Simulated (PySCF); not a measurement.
`[H]/N=C\C=C(\C)C#C`, C₆H₇N

Geometry (Å), atoms numbered from 1 in this order:
```xyz
14

C    -1.5753    2.1188   -0.0887
C    -1.0492    1.0393   -0.0408
C    -0.4877   -0.2565    0.0142
C    -1.4774   -1.3788    0.0711
C     0.8443   -0.4518    0.0144
C     1.8208    0.6156   -0.0402
N     3.0796    0.5033   -0.0459
H    -2.0169    3.0698   -0.1305
H    -2.1115   -1.2734    0.9515
H    -2.1258   -1.3484   -0.8045
H    -0.9719   -2.3408    0.1080
H     1.2302   -1.4640    0.0570
H     1.4254    1.6270   -0.0818
H     3.4145   -0.4607   -0.0061
```

Computed with PySCF 2.14.0, quadratic response CAM-B3LYP/def2-SVPD first hyperpolarisability, Taylor convention, gas phase. Geometry: GFN2-xTB.

Task: Give the tensor of the second harmonic β(−2ω;ω,ω) at 1064 nm in the axes of these coordinates.

Result: In au, Taylor convention; rows are the first index (the induced dipole):
```tsv
	xx	yy	zz	xy	xz	yz
x	-128.9	-32.4	+42.1	-65.8	+4.5	+3.7
y	-54.5	+42.3	-5.8	-29.4	+3.5	-2.2
z	+3.9	-2.1	-0.2	+3.5	+41.0	-5.2
```
Norm of βᵢ = ⅓ Σⱼ (βᵢⱼⱼ + βⱼᵢⱼ + βⱼⱼᵢ): 120.6 au, hyper-Rayleigh value 68.8 au.

Run time: a run of the PySCF calculation behind this (14 atoms in its input) needed 26 s on one thread of Arm Neoverse V2, with a peak memory of 0.73 GiB. The host was shared, so the time is rough.
